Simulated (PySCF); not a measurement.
Compound: C₅H₁₀N₂OSi.
SMILES: `COCc1cncn1[SiH3]`

Torsions of this conformer, `[CH3:1][O:2][CH2:3][c:4]1[cH:5][n:6][cH:7][n:8]1[SiH3:9]`: C1–O2–C3–C4 73°, O2–C3–C4–C5 -138°.

The closed-shell ground state was solved at several levels (PySCF, density fitting, gas phase, non-relativistic). One conformer (not necessarily the lowest) at the PBE0-D3(BJ)/def2-SVP geometry, without solvent, vibrations or thermal averaging.

```json
{"level": "PBE0/def2-SVPD", "basis functions": "267", "total energy (Eh)": "-669.8610", "HOMO (eV)": "-6.68", "LUMO (eV)": "0.03", "gap (eV)": "6.71", "dipole (D)": "2.83"}
{"level": "CAM-B3LYP/pcSseg-1", "basis functions": "210", "total energy (Eh)": "-670.5405", "HOMO (eV)": "-7.90", "LUMO (eV)": "1.30", "gap (eV)": "9.20", "dipole (D)": "2.90"}
```

**Question.** What might PBE0/pcSseg-1 (210 basis functions) give for the same quantities?

**Answer.** Total energy -670.1502 Eh, HOMO -6.65 eV, LUMO 0.18 eV, gap 6.83 eV, dipole 2.86 D.

**Question.** Over all these levels, which gives the widest orbital gap and which the narrowest?

**Answer.** CAM-B3LYP/pcSseg-1 (range-separated hybrid) has the widest, 9.20 eV, and PBE0/def2-SVPD (global hybrid, 25 % exact exchange) the narrowest, 6.71 eV. Functional and basis both differ between the two, so the spread mixes both effects.

**Question.** How far do the dipole and the HOMO energy spread over the levels?

**Answer.** The dipole runs from 2.83 to 2.90 D (mean 2.86 D) and the HOMO from -7.90 to -6.65 eV.

Wall times with 19 atoms in the input: PBE0/pcSseg-1 NMR shielding, 83 s; CAM-B3LYP/pcSseg-1 NMR shielding, 85 s; TDDFT PBE0/def2-SVPD, 8.8 min. They ran on one thread of Arm Neoverse N1. Each time covers all that its run computed. The hosts were shared, so the times are rough.
